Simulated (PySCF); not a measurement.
**29Si chemical shifts**

How the numbers were obtained: shieldings: GIAO PBE0/pcSseg-1, structure optimised with GFN2-xTB, in PySCF 2.14.0 with density-fitted response routines (one computed conformer, in vacuum, rapidly exchanging positions averaged, non-relativistic).

Shieldings were converted by a linear fit to measured shifts: 29Si (scatter 8.9 ppm rms, 25.8 ppm with the 6 outliers that the fit left out vs TMS, solution or neat liquid). Occasional misses reach two or three times the rms, and more in compound classes unlike the fitted ones.

Question: Give the 29Si shifts of `CS[Si@@H]1[SiH2][SiH2][Si@@H]1O[SiH3]`, `O=C[SiH2][Si@@H]([SiH3])[SiH2]S[SiH3]`, `CS[SiH2][Si]1([SiH3])[SiH2]O[SiH2]1`, `CO[Si@@H]1[SiH2][SiH2][SiH2]S[SiH2]1`, `O=CC[SiH2][SiH2][SiH2][SiH3]`, `[SiH3]O[SiH2][Si@@H]1CS[Si@H]1[SiH3]`, `C#C[Si@@H]1[C@H](Cl)[C@@H]1F`, `C[Si]([SiH3])([SiH3])[SiH2]C=O`, `CS[Si@@H]1[SiH2][SiH2][SiH2][Si@@H]1O`, `CC(=O)[Si](C)([SiH3])[SiH3]`.

Answer: 
```tsv
compound	environment	δ (ppm)
[CH3:1][S:2][Si@@H:3]1[SiH2:4][SiH2:5][Si@@H:6]1[O:7][SiH3:8]	Si6: silicon bonded to O, 2 Si, H, in a 4-membered ring	3.0
[CH3:1][S:2][Si@@H:3]1[SiH2:4][SiH2:5][Si@@H:6]1[O:7][SiH3:8]	Si3: silicon bonded to S, 2 Si, H, in a 4-membered ring	-11.4
[CH3:1][S:2][Si@@H:3]1[SiH2:4][SiH2:5][Si@@H:6]1[O:7][SiH3:8]	Si8: silicon bonded to O, 3 H	-38.4
[CH3:1][S:2][Si@@H:3]1[SiH2:4][SiH2:5][Si@@H:6]1[O:7][SiH3:8]	Si5: silicon bonded to 2 Si, 2 H, in a 4-membered ring	-86.1
[CH3:1][S:2][Si@@H:3]1[SiH2:4][SiH2:5][Si@@H:6]1[O:7][SiH3:8]	Si4: silicon bonded to 2 Si, 2 H, in a 4-membered ring	-94.5
[O:1]=[CH:2][SiH2:3][Si@@H:4]([SiH3:5])[SiH2:6][S:7][SiH3:8]	Si6: silicon bonded to S, Si, 2 H	-42.3
[O:1]=[CH:2][SiH2:3][Si@@H:4]([SiH3:5])[SiH2:6][S:7][SiH3:8]	Si8: silicon bonded to S, 3 H	-51.6
[O:1]=[CH:2][SiH2:3][Si@@H:4]([SiH3:5])[SiH2:6][S:7][SiH3:8]	Si3: silicon bonded to C, Si, 2 H	-54.0
[O:1]=[CH:2][SiH2:3][Si@@H:4]([SiH3:5])[SiH2:6][S:7][SiH3:8]	Si5: silicon bonded to Si, 3 H	-95.6
[O:1]=[CH:2][SiH2:3][Si@@H:4]([SiH3:5])[SiH2:6][S:7][SiH3:8]	Si4: silicon bonded to 3 Si, H	-114.7
[CH3:1][S:2][SiH2:3][Si:4]1([SiH3:5])[SiH2:6][O:7][SiH2:8]1	Si6/8: silicon bonded to O, Si, 2 H, in a 4-membered ring (×2)	-1.5
[CH3:1][S:2][SiH2:3][Si:4]1([SiH3:5])[SiH2:6][O:7][SiH2:8]1	Si3: silicon bonded to S, Si, 2 H	-45.8
[CH3:1][S:2][SiH2:3][Si:4]1([SiH3:5])[SiH2:6][O:7][SiH2:8]1	Si4: silicon bonded to 4 Si, in a 4-membered ring	-71.7
[CH3:1][S:2][SiH2:3][Si:4]1([SiH3:5])[SiH2:6][O:7][SiH2:8]1	Si5: silicon bonded to Si, 3 H	-100.5
[CH3:1][O:2][Si@@H:3]1[SiH2:4][SiH2:5][SiH2:6][S:7][SiH2:8]1	Si3: silicon bonded to O, 2 Si, H, in a 6-membered ring	-27.5
[CH3:1][O:2][Si@@H:3]1[SiH2:4][SiH2:5][SiH2:6][S:7][SiH2:8]1	Si6: silicon bonded to S, Si, 2 H, in a 6-membered ring	-46.2
[CH3:1][O:2][Si@@H:3]1[SiH2:4][SiH2:5][SiH2:6][S:7][SiH2:8]1	Si8: silicon bonded to S, Si, 2 H, in a 6-membered ring	-53.6
[CH3:1][O:2][Si@@H:3]1[SiH2:4][SiH2:5][SiH2:6][S:7][SiH2:8]1	Si5: silicon bonded to 2 Si, 2 H, in a 6-membered ring	-110.1
[CH3:1][O:2][Si@@H:3]1[SiH2:4][SiH2:5][SiH2:6][S:7][SiH2:8]1	Si4: silicon bonded to 2 Si, 2 H, in a 6-membered ring	-112.4
[O:1]=[CH:2][CH2:3][SiH2:4][SiH2:5][SiH2:6][SiH3:7]	Si4: silicon bonded to C, Si, 2 H	-57.7
[O:1]=[CH:2][CH2:3][SiH2:4][SiH2:5][SiH2:6][SiH3:7]	Si7: silicon bonded to Si, 3 H	-97.7
[O:1]=[CH:2][CH2:3][SiH2:4][SiH2:5][SiH2:6][SiH3:7]	Si6: silicon bonded to 2 Si, 2 H	-102.9
[O:1]=[CH:2][CH2:3][SiH2:4][SiH2:5][SiH2:6][SiH3:7]	Si5: silicon bonded to 2 Si, 2 H	-107.9
[SiH3:1][O:2][SiH2:3][Si@@H:4]1[CH2:5][S:6][Si@H:7]1[SiH3:8]	Si7: silicon bonded to S, 2 Si, H, in a 4-membered ring	-28.8
[SiH3:1][O:2][SiH2:3][Si@@H:4]1[CH2:5][S:6][Si@H:7]1[SiH3:8]	Si3: silicon bonded to O, Si, 2 H	-31.7
[SiH3:1][O:2][SiH2:3][Si@@H:4]1[CH2:5][S:6][Si@H:7]1[SiH3:8]	Si1: silicon bonded to O, 3 H	-42.1
[SiH3:1][O:2][SiH2:3][Si@@H:4]1[CH2:5][S:6][Si@H:7]1[SiH3:8]	Si4: silicon bonded to C, 2 Si, H, in a 4-membered ring	-44.7
[SiH3:1][O:2][SiH2:3][Si@@H:4]1[CH2:5][S:6][Si@H:7]1[SiH3:8]	Si8: silicon bonded to Si, 3 H	-96.4
C#C[Si@@H]1[C@H](Cl)[C@@H]1F	silicon bonded to 3 C, H, in a 3-membered ring	-118.2
[CH3:1][Si:2]([SiH3:3])([SiH3:4])[SiH2:5][CH:6]=[O:7]	Si5: silicon bonded to C, Si, 2 H	-61.0
[CH3:1][Si:2]([SiH3:3])([SiH3:4])[SiH2:5][CH:6]=[O:7]	Si2: silicon bonded to C, 3 Si	-88.9
[CH3:1][Si:2]([SiH3:3])([SiH3:4])[SiH2:5][CH:6]=[O:7]	Si3/4: silicon bonded to Si, 3 H (×2)	-92.2
[CH3:1][S:2][Si@@H:3]1[SiH2:4][SiH2:5][SiH2:6][Si@@H:7]1[OH:8]	Si7: silicon bonded to O, 2 Si, H, in a 5-membered ring	-15.4
[CH3:1][S:2][Si@@H:3]1[SiH2:4][SiH2:5][SiH2:6][Si@@H:7]1[OH:8]	Si3: silicon bonded to S, 2 Si, H, in a 5-membered ring	-42.8
[CH3:1][S:2][Si@@H:3]1[SiH2:4][SiH2:5][SiH2:6][Si@@H:7]1[OH:8]	Si5: silicon bonded to 2 Si, 2 H, in a 5-membered ring	-109.8
[CH3:1][S:2][Si@@H:3]1[SiH2:4][SiH2:5][SiH2:6][Si@@H:7]1[OH:8]	Si4: silicon bonded to 2 Si, 2 H, in a 5-membered ring	-112.5
[CH3:1][S:2][Si@@H:3]1[SiH2:4][SiH2:5][SiH2:6][Si@@H:7]1[OH:8]	Si6: silicon bonded to 2 Si, 2 H, in a 5-membered ring	-113.2
[CH3:1][C:2](=[O:3])[Si:4]([CH3:5])([SiH3:6])[SiH3:7]	Si4: silicon bonded to 2 C, 2 Si	-58.8
[CH3:1][C:2](=[O:3])[Si:4]([CH3:5])([SiH3:6])[SiH3:7]	Si6/7: silicon bonded to Si, 3 H (×2)	-98.5
```

Run times: 10 timed runs behind this (PBE0/pcSseg-1 NMR shielding; inputs of 11 to 20 atoms) took 32 s to 2.5 min of wall time each (median 1.7 min), on one thread of Arm Neoverse N1 or Arm Neoverse V1. The hosts were shared with other jobs, which can slow a run.
